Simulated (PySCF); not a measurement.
Quadrupole couplings in SMILES [O+]#[C-]->[Mo]12345(<-[C-]#[O+])(<-[C-]#[O+])<-[BH]6[NH]->1[BH]->2[NH]->3[BH]->4[NH]->56, C3H6B3MoN3O3

Bonds: Mo1-B2, Mo1-N3, Mo1-B4, Mo1-N5, Mo1-B6, Mo1-N7, Mo1-C14, Mo1-C16, Mo1-C18, B2-N3, B2-N7, N3-B4, B4-N5, N5-B6, B6-N7, C14-O15, C16-O17, C18-O19. B2 carries H8; N3 carries H9; B4 carries H10; N5 carries H11; B6 carries H12; N7 carries H13.

[PySCF integrals, density fitting: field gradients with picture change; PBE0/pcSseg-1 (x2c-TZVPall-2c with s functions decontracted on Mo), 2c X2C, spin–orbit coupling included (SNSO), isolated molecule, finite nuclei, structure from PBE0-D3(BJ)/def2-SVP]

Quadrupole moments (barn): 95Mo -0.022, 17O -0.02558, 14N 0.02044, 11B 0.04059. Density functionals give field gradients at transition metals only roughly, most of all for d10 centres.

Q: Give Vzz, the asymmetry η and eQq/h.

A: 
| nucleus | atoms | Vzz (au) | η | eQq/h (MHz) |
| --- | --- | --- | --- | --- |
| 95Mo | Mo1 | -0.246 | 0.10 | 1.27 |
| 17O | O15/O17/O19 | 0.098 | 0.62 | -0.59 |
| 14N | N3/N5/N7 | 0.274 | 0.07 | 1.32 |
| 11B | B2/B4/B6 | 0.320 | 0.38 | 3.05 |

Q: What do the heavy atoms' gradients become without picture change?

A: 
| atoms | with picture change | without |
| --- | --- | --- |
| Mo1 | -0.246 | -0.283 |

Vzz in au. Without picture change the untransformed operator acts on decoupled orbitals, whose amplitude near the nucleus is too large.

The PySCF run behind this (19 atoms in its input) took 7.2 min (wall time) on one thread of AMD EPYC 9R45, with a peak memory of 2.6 GiB. The host was shared with other jobs.
